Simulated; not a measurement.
Relaxed torsion scan: SMILES FC(C[SiH2][Si](F)(F)F)(F)F. Scanned: dihedral C2–C5–Si6–Si7; all other coordinates were relaxed at B3LYP-D3(BJ)/def2-SVP. Points at φ and −φ are mirror images.

Geometry of the scan point at -75° (Å):
```
14

F     -3.1281     1.3141     0.6695
C     -2.3858     0.5319    -0.1259
F     -2.6655     0.8675    -1.3969
F     -2.8139    -0.7407     0.0517
C     -0.9122     0.6465     0.1693
Si     0.1712    -0.5670    -0.8230
Si    -0.1672    -2.6378     0.1900
F     -0.5002    -2.3670     1.7474
F      1.1372    -3.5833     0.1498
F     -1.3809    -3.4959    -0.4264
H     -0.7576     0.4476     1.2408
H     -0.6010     1.6837    -0.0284
H      1.5982    -0.1869    -0.6366
H     -0.1784    -0.5870    -2.2664
```

Level of theory: CCSD(T) on RHF/cc-pVDZ, frozen core // B3LYP-D3(BJ)/def2-SVP.

Scanned values (°): -165, -135, -105, -75, -45, -15, 15, 45, 75, 105, 135, 165.

Q: Locate the minima and the barriers on this grid.

A: Lower than their neighbours: -45° (0.0 kcal/mol), 45° (0.0 kcal/mol). Higher than their neighbours: -135° (1.9 kcal/mol), 135° (1.9 kcal/mol). The whole profile spans 1.9 kcal/mol.
